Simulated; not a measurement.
Reactions of C₂H₅GeNS (`C#[C][GeH]([NH2])[SH]`).

Program: an electronic-structure code. Geometries: PBE0-D4/def2-TZVP. ΔE: electronic, gas phase. CCSD(T)/CBS adds triple-zeta CCSD(T) − MP2 to the extrapolated MP2 energy (def2 sets, frozen cores). This one scheme is used for every species, atoms too. DFT in def2-TZVPP. B3LYP here is the variant with VWN-RPA as its local correlation; programs differ in this. Open shells (•) are unrestricted, without spin–orbit coupling. Spin–orbit coupling would lower the free atoms: a little for C, S; clearly for Ge. def2 core potentials past Kr. For Ge, Te outer-core shells are correlated without core-valence functions, so the limit isn't a true one: a few kJ/mol of doubt a bond, and 10 to 20 or more in all where bonds break to atoms. Scalar relativity is left out up to krypton. One conformer a species, not always the lowest.

```tsv
reaction	MP2/CBS(def2) (eV)	B2PLYP (eV)	B3LYP-D4 (eV)	CCSD(T)/CBS(def2) (eV)
`C#[C][GeH]([NH2])[SH]` + CH₄ → `[CH3][GeH]([NH2])[SH]` + acetylene	0.36	0.37	0.36	0.33
`C#[C][GeH]([NH2])[SH]` → `C#CN` + `[SH][GeH]`	2.16	1.75	1.56	1.96
`C#[C][GeH]([NH2])[SH]` → `S[CH]1N=[CH][GeH2]1`	1.66	1.60	1.48	1.54
`C#[C][GeH]([NH2])[SH]` → `[SH][GeH2][C]1=NC1`	1.20	1.11	1.03	1.14
`C#[C][GeH]([NH2])[SH]` → 2 C• + Ge• + 5 H• + N• + S•	37.98	36.75	37.04	37.24
`C#[C][GeH]([NH2])[SH]` → `C#CS` + `[NH2][GeH]`	2.22	1.89	1.78	2.07
`C#[C][GeH]([NH2])[SH]` + `[NH2][AlH][OH]` → `[NH2][GeH]([OH])[SH]` + `C#[C][AlH][NH2]`	0.57	0.51	0.49	0.52
`C#[C][GeH]([NH2])[SH]` + `CB(Cl)Cl` → `[CH3][GeH]([NH2])[SH]` + `C#CB(Cl)Cl`	-0.06	-0.07	-0.10	-0.04
`C#[C][GeH]([NH2])[SH]` + H₂O → `[NH2][GeH]([OH])[SH]` + acetylene	-0.15	-0.25	-0.25	-0.19
`C#[C][GeH]([NH2])[SH]` + `SC[TeH]` → `[NH2][GeH]([SH])[TeH]` + `C#CCS`	-0.62	-0.65	-0.72	-0.59
```

Largest T1 diagnostic: 0.015, for `[NH2][GeH]`.

Wall-clock times of runs on species here (3 to 11 atoms): PBE0-D4/def2-TZVPP single point (19 runs), 0.2 to 5 s each on 2 to 4 threads; B3LYP-D4/def2-TZVPP single point (19 runs), 0.25 to 6 s each on 2 to 4 threads; CCSD(T)/def2-TZVPP single point (19 runs), 0.3 s to 4 min each on 2 to 4 threads, plus one NVIDIA H100 GPU for one of the runs; PBE0-D4/def2-TZVP vibrational analysis (15 runs), 0.8 s to 2.6 min each on 2 to 4 threads. They ran on various AMD EPYC, Arm Neoverse and Intel Xeon processors (where recorded). Some hosts and some GPUs were shared, and the program was a development build.
